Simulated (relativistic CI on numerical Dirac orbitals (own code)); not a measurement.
Radial Dirac CI calculation of Sg2+.

Command:

```sh
python run_levels.py task.json out
```

Input:

```
atom Sg  Z=106  charge=2  electrons=104
nucleus A=269  rms_radius_fm=5.9666
hamiltonian dirac-coulomb  breit=on  qed=on  c_scale=1
orbitals kli  potential=per-configuration
slater_scale 1
correlation none
mixing on
grid step=0.0125 r_max=107.9
scf mixing=0.4 start=green max_iterations=150 tolerance=2e-08 node_fill=0.05
configurations
  [Rn] 5f14 6d3 7s
  [Rn] 5f14 6d2 7s2
end
```

Output:

```
SCF 1: [Rn] 5f14 6d3 7s
 iter      energy (Ha)   residual   last orbital (Ha)
    1    -40657.218101   3.13e+00     -1.61403
    2    -40716.821285   1.33e+00     -1.03301
    3    -40721.870335   5.01e-01     -0.90883
    4    -40722.652431   2.48e-01     -0.94854
    5    -40722.791916   4.82e-02     -0.95308
    6    -40722.816575   1.15e-02     -0.96277
    7    -40722.816671   4.49e-03     -0.96593
    8    -40722.817633   4.81e-04     -0.96681
    9    -40722.817898   6.07e-04     -0.96719
   10    -40722.817773   3.57e-06     -0.96709
   11    -40722.817774   8.10e-07     -0.96710
   12    -40722.817774   1.19e-07     -0.96710
   13    -40722.817774   7.41e-09     -0.96710
SCF 2: [Rn] 5f14 6d2 7s2
 iter      energy (Ha)   residual   last orbital (Ha)
    1    -40658.398415   3.11e+00     -1.61403
    2    -40716.810961   1.33e+00     -1.04686
    3    -40721.911287   4.96e-01     -0.92349
    4    -40722.494168   3.34e-01     -0.96025
    5    -40722.806054   5.74e-02     -0.99590
    6    -40722.836252   1.18e-02     -1.00767
    7    -40722.837641   4.13e-03     -1.01269
    8    -40722.838376   1.34e-03     -1.01356
    9    -40722.838842   5.65e-04     -1.01433
   10    -40722.838713   1.41e-05     -1.01425
   11    -40722.838716   2.83e-06     -1.01426
   12    -40722.838716   1.37e-07     -1.01426
   13    -40722.838716   8.75e-08     -1.01426
   14    -40722.838716   6.70e-09     -1.01426
orbital energies (Ha): 5f5/2 -1.9912  5f7/2 -1.8574  6s -4.1353  6p1/2 -3.0368  6p3/2 -2.1076  6d3/2 -0.9426  6d5/2 -0.8796  7s -0.9671
configuration averages (Ha): Dirac-Coulomb, Breit, QED
  6d3 7s                      -40722.817774   64.051961   46.125784
  6d2 7s2                     -40722.838716   64.053029   46.127639
levels: no., configuration, term, J, E (cm-1), weight
   1 6d3 7s                 5F   1                0.0  0.90
   2 6d3 7s                 5F   2             2397.6  0.87
   3 6d3 7s                 5F   3             6329.3  0.95
   4 6d2 7s2                3F   2             8337.6  0.54
   5 6d3 7s                 5F   4            10252.4  0.91
   6 6d3 7s                 5P   2            11516.7  0.27
   7 6d3 7s                 3P   1            11561.7  0.39
   8 6d2 7s2                3P   0            11718.7  0.50
   9 6d3 7s                 5F   5            13836.1  0.79
  10 6d2 7s2                3F   3            17549.6  0.85
  11 6d3 7s                 5P   1            19499.7  0.63
  12 6d3 7s                 5P   2            20350.2  0.49
  13 6d3 7s                 5P   3            21324.7  0.92
  14 6d3 7s                 3H   4            22352.3  0.27
lowest total energy -40612.790301 Ha
end: converged
```

With so few configurations and no correlation, terms lie too far apart (by 10 to 50 % or more near neutrality), their order can be wrong, and levels of other configurations are missing. Terms and fine structure of an open d or f shell near neutrality can be off by tens of per cent either way.
